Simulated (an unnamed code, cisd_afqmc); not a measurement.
Species: AlH₂Cl, charge 0, singlet. AlH2Cl (SMILES [AlH2][Cl]).
B3LYP-D3(BJ)/def2-TZVP minimum from the unnamed code:
```xyz
4

Al    -0.0103    -0.3579    -1.0120
H     -1.4022    -0.4710    -1.7277
H      1.3676    -0.7287    -1.6648
Cl     0.0099     0.3442     0.9734
```

Atomisation energy term by term, kcal/mol (programs: unnamed code, cisd_afqmc). UHF or UKS for unpaired electrons; spin-orbit terms are left out. Correlated methods leave the cores frozen. Rows without X2C or -DK are non-relativistic. AFQMC/CISD: phaseless, guided by CISD from CCSD amplitudes; bars are statistical, one sigma. Outlying blocks are dropped, and bars are widened where a walk drifts. Over all cases where full CI ran beside it in this data, AFQMC minus full CI had a median of +0.1 mEh and passed +0.4 mEh in a tenth of the cases. CBS(X,Y): correlation extrapolated as X^-3, Hartree-Fock from the larger set (Q,5: extrapolated as (X+1)exp(-9√X)). A bracket is a step between two methods taken in the basis named. '+ core + X2C': CCSD(T) terms for core correlation (cc-pwCVTZ, 1s frozen past Ne) and scalar relativity (cc-pVTZ-DK). For partners of very few electrons the exact lower level stands in for a higher one.

```tsv
term	basis	kcal/mol
Hartree-Fock	CBS(cc-pV(Q+d)Z,cc-pV(5+d)Z)	196.24
CCSD correlation	CBS(cc-pV(Q+d)Z,cc-pV(5+d)Z)	50.30
(T)	CBS(cc-pV(Q+d)Z,cc-pV(5+d)Z)	2.74
CCSDT(Q) - CCSD(T)	cc-pV(T+d)Z	-0.06
CCSDTQ - CCSDT(Q)	cc-pV(D+d)Z	-0.01
core correlation	cc-pwCVTZ	-0.77
scalar relativity	X2C, cc-pVTZ-DK	-0.68
minus zero-point energy	B3LYP-D3(BJ)/def2-TZVP, harmonic	-9.12
sum: D0		238.7
```

The step beyond CCSD(T) by other levels: CCSDTQ in cc-pV(D+d)Z 0.10; AFQMC/CISD in cc-pV(D+d)Z 0.33 ± 0.10; CCSDT(Q) in cc-pV(D+d)Z 0.11; AFQMC/CISD in cc-pV(T+d)Z -0.30 ± 0.22 kcal/mol.
